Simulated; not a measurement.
Reaction R1 + R2 → P1, each structure at its B3LYP-D3(BJ)/def2-SVP stationary point, reached from a drawn start; harmonic modes at that level show minima.
R1: F6OSi2 (SMILES F[Si](F)(F)O[Si](F)(F)F), charge 0, multiplicity 1.
P1, F7OSi2 (SMILES F[Si](F)(F)O[Si](F)(F)F.[F]) (charge 0, multiplicity 2):
```xyz
10

F      2.08781    -0.41386    -1.11348
Si     1.19057     0.01401     0.12773
F      1.82876    -0.54431     1.47289
F      1.10569     1.61455     0.19968
O     -0.30893    -0.57788    -0.05174
Si    -1.91975    -0.50294    -0.22533
F     -2.29629     0.33849    -1.52529
F     -2.57993     0.19584     1.04563
F     -2.50560    -1.97558    -0.37147
F      3.39766     1.85168     0.44138
```
R2: F atom, charge 0, multiplicity 2.

P less R. No zero-point or thermal terms; singlets are restricted closed shells; open shells are unrestricted; no spin–orbit coupling. One arrangement of each flexible species, with no search for the lowest. No counterpoise correction.

Programs: an electronic-structure code. Each number belongs to the level named beside it.

Total energies in hartree:

```csv
structure,PBE/def2-TZVPPD,r2SCAN/def2-TZVPPD,wB97M-V/def2-TZVPPD
R1,-1253.192598,-1253.821018,-1253.967071
P1,-1352.867400,-1353.552878,-1353.714267
R2,-99.670489,-99.728441,-99.746475
```

Question: Work out the reaction energy at each level in kcal/mol (1 hartree = 627.50947 kcal/mol), and say how far PBE/def2-TZVPPD lies from wB97M-V/def2-TZVPPD.

Answer: 
- PBE/def2-TZVPPD: (-1352.867400) − (-1253.192598) − (-99.670489) = -0.004313 hartree = -2.71 kcal/mol
- r2SCAN/def2-TZVPPD: (-1353.552878) − (-1253.821018) − (-99.728441) = -0.003419 hartree = -2.15 kcal/mol
- wB97M-V/def2-TZVPPD: (-1353.714267) − (-1253.967071) − (-99.746475) = -0.000721 hartree = -0.45 kcal/mol
PBE/def2-TZVPPD less wB97M-V/def2-TZVPPD: -2.26 kcal/mol. wB97M-V/def2-TZVPPD is the level counted from, a functional with errors of its own; no coupled-cluster or measured value stands here.
